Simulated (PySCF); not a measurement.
Radial density of Rn (radon, neutral)

UHF, [Xe] 4f14 5d10 6s1 6p6 7p1, high-spin 3P determinant (an excited configuration). All numbers are calculated (PySCF 2.14, a scalar-relativistic core potential, in aug-cc-pVQZ-PP with one added diffuse shell each of s, p, d, f, g type with ECP60MDF (8s8p6d4f3g, 117 functions)). This is the valence pseudo-density: the core potential removes the inner electrons and smooths the orbitals near the nucleus.

```json
{"r (bohr)": "0.00239", "4πr²ρ (e/bohr)": "1.134e-05", "4πr²(ρα − ρβ)": "0.0000"}
{"r (bohr)": "0.00402", "4πr²ρ (e/bohr)": "3.052e-05", "4πr²(ρα − ρβ)": "0.0000"}
{"r (bohr)": "0.00676", "4πr²ρ (e/bohr)": "7.630e-05", "4πr²(ρα − ρβ)": "0.0000"}
{"r (bohr)": "0.0114", "4πr²ρ (e/bohr)": "0.0001689", "4πr²(ρα − ρβ)": "0.0000"}
{"r (bohr)": "0.0191", "4πr²ρ (e/bohr)": "0.0003289", "4πr²(ρα − ρβ)": "0.0001"}
{"r (bohr)": "0.0322", "4πr²ρ (e/bohr)": "0.0005109", "4πr²(ρα − ρβ)": "0.0001"}
{"r (bohr)": "0.0541", "4πr²ρ (e/bohr)": "0.0006795", "4πr²(ρα − ρβ)": "0.0001"}
{"r (bohr)": "0.0910", "4πr²ρ (e/bohr)": "0.001414", "4πr²(ρα − ρβ)": "0.0001"}
{"r (bohr)": "0.153", "4πr²ρ (e/bohr)": "0.008987", "4πr²(ρα − ρβ)": "0.0002"}
{"r (bohr)": "0.257", "4πr²ρ (e/bohr)": "0.1378", "4πr²(ρα − ρβ)": "0.0033"}
{"r (bohr)": "0.433", "4πr²ρ (e/bohr)": "3.538", "4πr²(ρα − ρβ)": "0.0994"}
{"r (bohr)": "0.728", "4πr²ρ (e/bohr)": "24.02", "4πr²(ρα − ρβ)": "0.1283"}
{"r (bohr)": "1.22", "4πr²ρ (e/bohr)": "13.05", "4πr²(ρα − ρβ)": "0.4220"}
{"r (bohr)": "2.06", "4πr²ρ (e/bohr)": "4.724", "4πr²(ρα − ρβ)": "0.7373"}
{"r (bohr)": "3.46", "4πr²ρ (e/bohr)": "0.9428", "4πr²(ρα − ρβ)": "-0.0447"}
{"r (bohr)": "5.83", "4πr²ρ (e/bohr)": "0.1356", "4πr²(ρα − ρβ)": "0.1125"}
{"r (bohr)": "9.80", "4πr²ρ (e/bohr)": "0.1062", "4πr²(ρα − ρβ)": "0.1062"}
{"r (bohr)": "16.5", "4πr²ρ (e/bohr)": "0.008302", "4πr²(ρα − ρβ)": "0.0083"}
```

Energies and moments cover only the electrons outside the core potential. Spin-orbit coupling, absent here, splits the open shell strongly. The outer electron is Rydberg-like, and this basis confines it to a smaller radius and binds it less than a complete one would.

(1) Where is the radial spin density 4πr²(ρα − ρβ) most negative, and why is it negative at all?

Results:

(1) Around r = 3.46 bohr, down to -0.0447 e/bohr: exchange with the open shell polarises the paired shells in an unrestricted calculation.
